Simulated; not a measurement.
Reactions of `B[CH2][Zn][AlH][SiH3]`.

Program: an electronic-structure code. Geometries: PBE0-D4/def2-TZVP. ΔE: electronic, gas phase. CCSD(T)/CBS adds triple-zeta CCSD(T) − MP2 to the extrapolated MP2 energy (def2 sets, frozen cores). This one scheme is used for every species, atoms too. Functionals use def2-TZVPP. B3LYP here is the variant with VWN-RPA as its local correlation; programs differ in this. No spin–orbit coupling; open shells (•) take unrestricted orbitals. Spin–orbit coupling would lower the free atoms: a little for Al, B, C, Si. def2 core potentials past Kr. For Br, Sn, Te outer-core shells are correlated without core-valence functions, so the limit isn't a true one: a few kJ/mol of doubt a bond, and 10 to 20 or more in all where bonds break to atoms. Scalar relativity is left out up to krypton. One conformer a species, not always the lowest. Close contacts that the SMILES don't draw, and that count in the energies: Al···S 2.55 Å in `F[CH](S)[AlH][SiH3]`.

| reaction | r2SCAN-D4 (kJ/mol) | B3LYP-D4 (kJ/mol) | CCSD(T)/CBS(def2) (kJ/mol) |
| --- | --- | --- | --- |
| `B[CH2][Zn][AlH][SiH3]` + `[CH3][SnH3]` → `[SiH3][AlH][SnH3]` + `B[CH2][Zn][CH3]` | -22 | -17 | -19 |
| `B[CH2][Zn][AlH][SiH3]` + CH₃SH → `[SiH3][AlH][SH]` + `B[CH2][Zn][CH3]` | -138 | -129 | -136 |
| `B[CH2][Zn][AlH][SiH3]` + `CBr` → `B[CH2][Zn][CH3]` + `[SiH3][AlH][Br]` | -186 | -176 | -186 |
| `B[CH2][Zn][AlH][SiH3]` → Al• + B• + C• + 8 H• + Si• + Zn (atom) | 3844 | 3799 | 3802 |
| `B[CH2][Zn][AlH][SiH3]` + `CC(F)S` → `F[CH](S)[AlH][SiH3]` + `B[CH2][Zn][CH3]` | 6 | 17 | 15 |
| `B[CH2][Zn][AlH][SiH3]` + `BC` → `[BH2][AlH][SiH3]` + `B[CH2][Zn][CH3]` | 79 | 83 | 77 |
| `B[CH2][Zn][AlH][SiH3]` + CH₄ → `B[CH2][Zn][CH3]` + `[AlH2][SiH3]` | 58 | 60 | 55 |
| `B[CH2][Zn][AlH][SiH3]` + `C[Te]C` → `C[Te][AlH][SiH3]` + `B[CH2][Zn][CH3]` | -122 | -112 | -117 |

Largest T1 diagnostic: 0.018, for Al•.

Wall times of runs on species here (5 to 13 atoms): PBE0-D4/def2-TZVPP single point (16 runs), 0.25 to 7 s each on 2 to 4 threads, plus one NVIDIA H100 GPU for one of the runs; PBE0-D4/def2-TZVP vibrational analysis (14 runs), 1.7 s to 4.3 min each on 2 to 4 threads, plus one NVIDIA H100 GPU for one of the runs. They ran on various AMD EPYC, Arm Neoverse and Intel Xeon processors (where recorded). Some hosts and some GPUs were shared, so the times are rough. The program was a development build.
